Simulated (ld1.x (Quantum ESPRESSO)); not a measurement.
**No TM: all-electron and pseudo phase curves**

- Element: nobelium
- Generator: ld1.x (Quantum ESPRESSO) 7.5
- Type: norm-conserving Troullier–Martins (Kleinman–Bylander form)
- Functional: LDA (PZ)
- Relativity: scalar-relativistic
- Frozen core: [Xe] 4f14 5d10
- Valence charge: 24
- Reference configuration: 5f14 6s2 6p6 6d0.5 7s1.5 7p0
- Partial waves: 6s (bound): rc 1.95 bohr; 6d (bound): rc 3.60 bohr; 5f (bound): rc 1.00 bohr; 6p (bound): rc 1.65 bohr
- Local potential: the p channel
- Core correction: a·sin(br)/r model core inside 0.60 bohr

Occupied shells without a wave of their own: 7s. They enter only through the test configuration that unscreens the potential, and ld1.x also counts them in the model core charge.

The phase is arctan(r·u′/u) with u = r·R(r), unwrapped; energies in Ry, scanned from -7 to 5 Ry. A pole is an energy at which the radial function vanishes at the test radius. The pseudo phase is shifted by a multiple of π to meet the all-electron one at the reference energy, and phase errors are pseudo minus all-electron; the curves can meet again beyond the range given. Levels narrower than the energy grid can be missing from the lists of poles. n/a: not evaluated, since a narrow level or a reset projector energy made the automatic matching unsafe.

| channel | radius (bohr) | reference energy (Ry) | poles, all-electron | poles, pseudo | unbroken range about the reference energy with phases within 0.05 rad | phase error 1 Ry above the reference energy (rad) |
| --- | --- | --- | --- | --- | --- | --- |
| s | 3.88 | -4.74 | 0.34, 4.25 | 0.21, 3.63 | below -0.7 | -0.000 |
| p | 3.88 | -1.91 | -1.90, 1.43 | -1.90, 1.40 | below 2.8 | -0.000 |
| d | 3.88 | -0.04 | 0.33, 3.19 | 0.33, 3.28 | below 1.3 | +0.007 |
| f | 3.88 | -0.45 | 2.18 | 2.20 | n/a | n/a |

The potential misses its own reference levels by up to 0.4 eV. ld1.x takes every shell without a wave as core, so the model core holds the 7s electrons as well and exchange and correlation see them twice. This cancels in the reference configuration, but the file is broken for other ones, and its errors say nothing about a proper core correction.

Phases in the p channel:

```tsv
E (Ry)	all-electron	pseudo
-7.00	1.471	1.471
-6.48	1.467	1.467
-5.96	1.462	1.462
-5.44	1.457	1.457
-4.92	1.450	1.450
-4.40	1.443	1.443
-3.88	1.433	1.433
-3.36	1.422	1.422
-2.84	1.406	1.406
-2.32	1.379	1.379
-1.80	-1.734	-1.734
-1.28	-1.812	-1.812
-0.76	-1.903	-1.903
-0.24	-2.175	-2.178
0.28	-3.786	-3.806
0.80	-4.532	-4.538
1.32	-4.692	-4.696
1.84	-4.780	-4.786
2.36	-4.872	-4.885
2.88	-5.067	-5.121
3.40	-6.348	-6.775
3.92	-7.542	-7.599
4.44	-7.719	-7.741
4.96	-7.789	-7.804
```

The calculation behind this took 4.6 s of wall time on one thread (processor not recorded).
